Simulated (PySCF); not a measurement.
**Two-component Hartree-Fock for Ra⁴⁸⁺ (radium, charge +48)**

Start: [Kr] 4d4; 4d3/2 filled at m_j = -3/2, -1/2, +1/2, +3/2. Calculated with PySCF 2.14 in an uncontracted even-tempered set (16 s from 6.8 bohr⁻², ratio 2.8; 14 p from 8.9 bohr⁻², ratio 2.8; 9 d from 8.9 bohr⁻², ratio 2.8; 3 f from 34 bohr⁻², ratio 3): generalised Hartree-Fock with the X2C-1e Hamiltonian and a Gaussian nucleus; one run each with spin-orbit coupling (SO) switched off, then screened by Boettger's factors.

```tsv
spinor shell	electrons	ε, spin-free (eV)	ε, screened SO (eV)	weight of nominal j (screened SO)	rms radius, screened SO (bohr)
1s1/2	2	-106947.1	-106882.4	1.000	0.0163
2s1/2	2	-21782.3	-21759.0	1.000	0.0661
2p1/2	2	-18770.5	-21022.6	1.000	0.0556
3s1/2	2	-7214.5	-7204.9	1.000	0.167
3p1/2	2	-6348.1	-6876.2	1.000	0.159
3p3/2	4	-6348.1	-6143.2	1.000	0.176
3d3/2	4	-5544.3	-5635.1	1.000	0.152
3d5/2	6	-5544.3	-5474.2	1.000	0.157
4s1/2	2	-3260.0	-3256.0	1.000	0.348
4p1/2	2	-2940.2	-3122.8	1.000	0.344
4p3/2	4	-2940.2	-2867.1	1.000	0.374
4d3/2	4	-2644.4	-2665.3	1.000	0.355
```

Task: Where does 2p3/2 lie, and what is the 2p spin-orbit splitting (screened SO)?

Result: At -17934.9 eV, 3087.8 eV above 2p1/2.

```csv
quantity,spin-free,screened SO
E (hartree),-23334.13097,-23399.98246
M_J,0,0
⟨J²⟩,4.001,0.000
⟨L²⟩,6.001,2.581
⟨S²⟩,6.000,2.581
```

Breit and QED terms are absent; they matter most for the inner s and p1/2 levels.

Densities and radii are taken from the X2C orbitals without a picture-change correction, which distorts them close to the nucleus.

Without spin-orbit coupling the j labels of p, d and f shells carry no meaning; the spin-free column gives the mean over the occupied spinors of each nl shell, and its ⟨J²⟩ belongs to a mixture of degenerate components.

Cost: of two timed runs behind this, the shorter needed 9.3 s of wall time and the longer 22 s, on one thread of Arm Neoverse N1. The hosts were shared with other jobs. Work shared with other runs, such as the integrals, isn't counted.
